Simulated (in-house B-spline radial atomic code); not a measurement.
The outermost shell (largest non-relativistic mean radius) with and without relativity; Dirac values are averaged over j. Computed with a B-spline radial code for spherical atoms: non-relativistic Hartree-Fock and Dirac-Hartree-Fock, averages of the configuration (point nuclei without relativity, finite nuclei with it).

For ions that NIST doesn't list, the configuration is carried over from the isoelectronic series.

| ion | configuration | outermost shell | radius non-relativistic (bohr) | radius Dirac (bohr) | radius change (%) | level non-relativistic (eV) | level Dirac (eV) | spin-orbit splitting (eV) |
| --- | --- | --- | --- | --- | --- | --- | --- | --- |
| Al4+ | [He] 2s2 2p5 | 2s | 0.60183 | 0.60013 | -0.28266 | -199.295 | -199.9 | - |
| Sc4+ | [Ne] 3s2 3p5 | 3p | 1.0962 | 1.0945 | -0.15372 | -92.640 | -92.701 | 0.60697 |
| Ge4+ | [Ar] 3d10 | 3d | 0.70783 | 0.71032 | 0.35203 | -93.033 | -92.397 | 0.65869 |
| Mo4+ | [Kr] 4d2 | 4d | 1.5098 | 1.5218 | 0.79464 | -53.553 | -52.937 | 0.28683 |
| Rh4+ | [Kr] 4d5 | 4d | 1.2962 | 1.3052 | 0.69613 | -62.916 | -62.191 | 0.52466 |
| Ag4+ | [Kr] 4d7 | 4d | 1.1881 | 1.1958 | 0.64884 | -69.074 | -68.264 | 0.73777 |
| Er4+ | [Xe] 4f10 | 5p | 1.4313 | 1.3902 | -2.8717 | -76.685 | -78.864 | 6.7434 |
| Hf4+ | [Xe] 4f14 | 5p | 1.3599 | 1.3119 | -3.5334 | -80.617 | -83.6 | 8.5809 |
| W4+ | [Xe] 4f14 5d2 | 5d | 1.6418 | 1.6654 | 1.4414 | -50.865 | -49.529 | 0.91663 |
| Re4+ | [Xe] 4f14 5d3 | 5d | 1.5748 | 1.5964 | 1.3711 | -53.439 | -52.042 | 1.0974 |
| Bh4+ | [Rn] 5f14 6d3 | 6d | 1.7771 | 1.8218 | 2.5164 | -49.733 | -47.314 | 1.9514 |
| Hs4+ | [Rn] 5f14 6d4 | 6d | 1.7175 | 1.7584 | 2.384 | -51.950 | -49.452 | 2.2692 |
| Og4+ | [Rn] 5f14 6d10 7s2 7p2 | 7p | 2.4347 | 2.2462 | -7.7418 | -43.763 | -47.431 | 14.022 |

Timing: 26 timed runs behind this needed 0.03 to 2.3 s of wall time each (median 0.4 s), on one thread (processor not recorded).
